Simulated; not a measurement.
`[CH3][GeH]([CH3])[CH3]` + `[OH]`• → `[CH2][GeH]([CH3])[CH3]`• + H₂O at 700 K and 1 bar (hydrogen abstraction from a C–H bond).

Program: an electronic-structure code. Geometries: PBE0-D4/def2-TZVP. ΔE: electronic, gas phase. CCSD(T)/CBS is the MP2 limit (def2-TZVPP, def2-QZVPP) plus CCSD(T) − MP2 in def2-TZVPP, frozen cores. This one scheme is used for every species. Open shells (•) are unrestricted, without spin–orbit coupling. For Ge outer-core shells are correlated without core-valence functions, which leaves a few kJ/mol of doubt a bond. Scalar relativity is left out up to krypton.

```
                  species  CCSD(T)/CBS energy (Eh)  H − E (kJ/mol)  S (J/(mol·K))
 `[CH3][GeH]([CH3])[CH3]`              -2196.31324           399.5          488.7
                  `[OH]`•                -75.67771            42.8          208.9
`[CH2][GeH]([CH3])[CH3]`•              -2195.63782           362.2          510.3
                      H₂O                -76.37941            80.5          218.4
```

H − E and S are ideal-gas, rigid-rotor, harmonic terms from PBE0-D4/def2-TZVP, with the whole ground term of open shells counted as degenerate. 1 Eh = 2625.50 kJ/mol, R = 8.31446 J/(mol·K).

Question: By hand: ΔE, ΔH, ΔS and ΔG.

Answer: ΔE = (-2195.63782) + (-76.37941) − (-2196.31324) − (-75.67771) = -0.02628 Eh = -69.0 kJ/mol. Δ(H − E) = 362.2 + 80.5 − 399.5 − 42.8 = 0.4, so ΔH = -68.6 kJ/mol. ΔS = 510.3 + 218.4 − 488.7 − 208.9 = 31.1 J/(mol·K). ΔG = -68.6 − 700 × (31.1)/1000 = -90.4 kJ/mol.

Question: By hand: the equilibrium constant, and the temperature at which ΔG would vanish if ΔH and ΔS stayed fixed.

Answer: log₁₀ K = −ΔG/(RT ln 10) = 6.7. ΔH and −TΔS have one sign here, so there is no such temperature.

ΔH outweighs TΔS. A doubt of 5 kJ/mol in ΔE shifts log₁₀ K by 0.4 here. Modes under 60 cm⁻¹, often nearly free rotors, make the harmonic entropy too high. These are equilibria of isolated gas molecules and say nothing of rates. Largest T1 diagnostic: 0.011 (customary marks: 0.02 for closed shells, 0.045 for open ones).

Wall-clock times of runs on species here (2 to 14 atoms): PBE0-D4/def2-TZVPP single point (4 runs), 0.2 to 23 s each on 2 to 4 threads, plus one NVIDIA H100 GPU for one of the runs; PBE0-D4/def2-TZVP vibrational analysis (4 runs), 0.8 s to 2.5 min each on 2 to 4 threads, plus one NVIDIA H100 GPU for one of the runs. They ran on AMD EPYC 7R13 or Intel Xeon Platinum 8488C (where recorded). Some hosts and some GPUs were shared, and the program was a development build.
